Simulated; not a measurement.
Reactions of CH10BNSi2 (`C[SiH]([SiH3])BN`).

Gas-phase electronic energies from the program, PBE0-D4/def2-TZVP geometries. CCSD(T)/CBS is the MP2 limit (def2-TZVPP, def2-QZVPP) plus CCSD(T) − MP2 in def2-TZVPP, frozen cores. This one scheme is used for every species. Double bonds are as drawn, so ΔE can hold a change between cis and trans. DFT in def2-TZVPP. For Br, Ge, Sc outer-core shells are correlated without core-valence functions, which leaves a few kJ/mol of doubt a bond. Scalar relativity is left out up to krypton. One conformer a species, not always the lowest.

```csv
reaction,PBE-D4 (kJ/mol)
`C[SiH]([SiH3])BN` + `[CH3][AlH][Br]` → `[CH3][Al]([SiH3])[Br]` + `C[SiH2]BN`,-2
`C[SiH]([SiH3])BN` + `NC(O)(O)F` → `NC(O)(F)O[SiH3]` + `C[SiH2]BN`,-49
`C[SiH]([SiH3])BN` + H–F → `C[SiH](F)[SiH3]` + `BN`,-126
`C[SiH]([SiH3])BN` + `[NH2][Al]([NH2])[F]` → `[NH2][Al]([F])[NH][SiH3]` + `C[SiH2]BN`,-31
`C[SiH]([SiH3])BN` + `CCF` → `FCC[SiH3]` + `C[SiH2]BN`,30
`C[SiH]([SiH3])BN` + `[OH][GeH2][OH]` → `C[O][GeH2][OH]` + `NB[SiH2][SiH3]`,91
`C[SiH]([SiH3])BN` + `[NH2][Sc]([OH])[O][SiH3]` → `[NH2][Sc]([O][SiH3])[O][SiH3]` + `C[SiH2]BN`,-78
`C[SiH]([SiH3])BN` + `C/N=C\N` → `C/N=C/N[SiH3]` + `C[SiH2]BN`,-37
`C[SiH]([SiH3])BN` + `F[SiH]1CN1` → `C[C@@H]1N[Si@@H]1F` + `NB[SiH2][SiH3]`,24
```

(1) Give the CCSD(T)/CBS values in the same order. (An estimate is asked.)

Largest T1 diagnostic: 0.015, for `[NH2][Sc]([OH])[O][SiH3]`.

Answers

(1) The calculation gave: -3, -75, -142, -51, 17, 94, -107, -57, 24 kJ/mol.

Wall times of runs on species here (2 to 15 atoms): PBE-D4/def2-TZVPP single point (22 runs), 0.2 to 9.5 s each on 2 to 4 threads, plus one NVIDIA H100 GPU for 2 of the runs; PBE0-D4/def2-TZVP vibrational analysis (16 runs), 1.2 s to 3.3 min each on 2 to 4 threads, plus one NVIDIA H100 GPU for 2 of the runs. They ran on various AMD EPYC, Arm Neoverse and Intel Xeon processors (where recorded). Some hosts and some GPUs were shared, so the times are rough. The program was a development build.
